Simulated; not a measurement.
`FC(F)[C@H]1O[C@H]1F`. The species carries charge 0 and has multiplicity 1.

```xyz
10

F     0.922    1.755   -0.721
C     0.484    0.501   -0.988
F    -0.070    0.517   -2.223
C    -0.559    0.136    0.025
O    -0.841   -1.265    0.142
C    -0.201   -0.651    1.194
F     1.085   -1.012    1.383
H     1.335   -0.184   -0.995
H    -1.423    0.795    0.042
H    -0.731   -0.593    2.141
```

(1) List the harmonic frequencies (cm⁻¹, unscaled) at PBE0-D4/def2-TZVP. (Best estimate.)

(2) Is this a minimum?

(3) Give the ideal-gas thermochemistry at 298.15 K and 1 bar (rigid rotor, harmonic oscillator; point group C1, symmetry number 1).

(4) Rotational constants (cm⁻¹)?

Results:

(1) The program gave: 62, 153, 227, 404, 442, 510, 595, 645, 848, 942, 1097, 1108, 1126, 1149, 1171, 1190, 1283, 1335, 1371, 1418, 1522, 3120, 3155, 3179.

(2) Yes, all 24 modes are real.

(3) Zero-point energy 167.8 kJ/mol; H(298) − E = 186.5 kJ/mol; entropy 336.7 J/(mol·K), of which translation 167.7, rotation 115.1, vibration 53.8; G(298) − E = 86.1 kJ/mol. Modes under 100 cm⁻¹ are hindered rotations or soft bends, so the harmonic entropy is rough.

(4) 0.1577, 0.06381, 0.05255.

Wall times of runs on this molecule (10 atoms): PBE0-D4/def2-TZVP relaxation, 26 s; PBE0-D4/def2-TZVP vibrational analysis, 2.5 min. They ran on 4 threads (processor not recorded). The program was a development build.
